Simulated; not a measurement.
The numbers below are computed, except where a source is named.
Question: These are the eigenvalues of the occupied orbitals of an atom or ion with whole-number occupations (eV). Code: a radial shooting solver on a logarithmic mesh with Libxc functionals. Model: Dirac Kohn-Sham, BLYP, spin-unpolarised, spherical densities, finite nucleus; Fermi nuclear charge, rms radius of each element as measured or else 0.836 A^(1/3) + 0.57 fm.

1s1/2: -166310.2
2s1/2: -33854.30
2p1/2: -32925.78
2p3/2: -24952.00
3s1/2: -9773.109
3p1/2: -9330.063
3p3/2: -7421.324
3d3/2: -6728.390
3d5/2: -6379.909
4s1/2: -3499.501
4p1/2: -3287.636
4p3/2: -2746.467
4d3/2: -2415.089
4d5/2: -2321.655
4f5/2: -1888.419
4f7/2: -1861.004
5s1/2: -1622.658
5p1/2: -1527.157
5p3/2: -1351.446
5d3/2: -1205.041

Which element is it, and in what charge state? The configuration may be excited.

Answer: Z = 106, seaborgium, charge +36: Sg36+ in [Kr] 4d10 4f14 5s2 5p(1/2: 2, 3/2: 3) 5d(3/2: 3, 5/2: 0). The list shows which subshells hold electrons but not how many an open one holds; the 1s level, -6111.8 hartree, gives Z - s = 110.6 by -(Z - s)^2/2, which with screening and relativity narrows Z to a few neighbours, and the depths of the outer levels then fix element, charge and occupations together.

The calculation behind this needed 0.19 s (wall time) on one thread (processor not recorded).
